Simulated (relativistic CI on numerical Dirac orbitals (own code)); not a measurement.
Th¹²⁺: sensitivity of the levels to the model

Base calculation: Dirac-Coulomb-Breit CI, KLI orbitals optimised for each configuration, QED by a radiative potential, unscaled Slater integrals.

CI space (outside the closed core [Kr] 4d10 4f14 5s2): 5p6.5d10, 5p6.5d9.5f, 5p6.5d9.6s, 5p6.5d9.6p, 5p6.5d9.5g, 5p5.5d10.5f, 5p6.5d9.6d, 5p6.5d9.7s, 5p6.5d9.7p, 5p5.5d10.5g. Double excitations out of closed p, d and f shells are left out; levels of such configurations are missing from the list, as are those of other unlisted configurations, and high levels can miss mixing partners.

Variants: (1) P86 correlation estimate; (2) configuration mixing switched off; (3) non-relativistic limit. Shifts of the energy above 5p6.5d10 1S_0, in cm⁻¹, for the lowest level and the first level of each name with at least 55 % of one term (blank where a level changes its place among those of its configuration and J or its character, or is not in the variant):

| Level | Base | Δ(1) | Δ(2) | Δ(3) |
| --- | --- | --- | --- | --- |
| 5p6.5d10 1S_0 | 0 | 0 | 0 | 0 |
| 5p6.5d9.6s 3D_3 | 491063 | +6850 | +257 | +197077 |
| 5p6.5d9.6s 3D_1 | 548880 | +6851 | +280 | +139260 |
| 5p6.5d9.6p 3P°_2 | 661192 | +9035 | +589 | +159260 |
| 5p6.5d9.6p 3F°_2 | 719182 | +8986 | +979 | +109334 |
| 5p6.5d9.5f 3P°_0 | 737364 | +3333 | +230 | +14640 |
| 5p6.5d9.5f 3P°_1 | 745142 | +3778 | -574 | +6862 |
| 5p6.5d9.5f 3P°_2 | 757339 | +3462 | -80 | -5335 |
| 5p6.5d9.6p 3F°_4 | 760763 | +8356 | +1694 | +67754 |
| 5p6.5d9.5f 3H°_5 | 762246 | +3321 | +720 | +8217 |
| 5p6.5d9.5f 3H°_6 | 762319 | +3323 | +861 | +8144 |
| 5p6.5d9.6p 1P°_1 | 768825 | +8913 | +878 | +71146 |
| 5p6.5d9.6p 3D°_3 | 774614 | +8493 | -80 |  |
| 5p6.5d9.5f 3F°_4 | 780986 | +3771 | -753 | +3677 |

At this charge transitions that keep the count of f electrons are usually good to a few per cent. Levels and lines within the n = 5 or 6 shells can be off by up to 10 % or somewhat more, and those that change n by about 2 %, since core polarisation is missing. Levels that differ in their count of f electrons can be misplaced by several ten thousand cm⁻¹, since the correlation energy of f electrons is missing or only estimated; rates across such gaps can be off by orders of magnitude.

Ionisation energy from one configuration of each of the two ions, the ground ones as tabulated or assumed: base 261.764 eV; P86 correlation estimate 263.563 eV. The NIST ASD value (theoretical) is 262 ± 3 eV.

LS names give the leading component of a level, which can be under half, so a name can repeat, a term be missing and a line seem to break the LS rules.

Timing: 4 timed runs behind this needed 1.2 to 2 s of wall time each, on one thread of Intel Xeon Platinum 8259CL (Skylake/Cascade Lake). The hosts were shared with other jobs.
